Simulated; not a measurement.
The same group exchange along the group F, Br, I.

Isolated molecules relaxed with PBE0-D4/def2-TZVP; ΔE leaves out vibrations. CBS: MP2 limit from def2 TZ/QZ plus the TZ coupled-cluster correction, frozen cores. def2 core potentials past Kr. For Br, Ge, I outer-core shells are correlated without core-valence functions, which leaves a few kJ/mol of doubt a bond. Scalar relativity is left out up to krypton. One conformer a species, not always the lowest.

```tsv
reaction	MP2/CBS(def2) (kJ/mol)	CCSD(T)/CBS(def2) (kJ/mol)
`C=C(F)BC` + `[SiH3][GeH3]` → `C[BH][GeH2][SiH3]` + `C=CF`	27	27
`C=C(Br)BC` + `[SiH3][GeH3]` → `C[BH][GeH2][SiH3]` + `C=CBr`	40	37
`C=C(I)BC` + `[SiH3][GeH3]` → `C[BH][GeH2][SiH3]` + `C=CI`	42	37
```

Largest T1 diagnostic: 0.012, for `C[BH][GeH2][SiH3]`.

Wall times of runs on species here: PBE0-D4/def2-TZVP vibrational analysis (6 runs), 26 s to 2.3 min each. They ran on 2 to 4 threads of various AMD EPYC, Arm Neoverse and Intel Xeon processors (where recorded). Some shared hosts; development build.
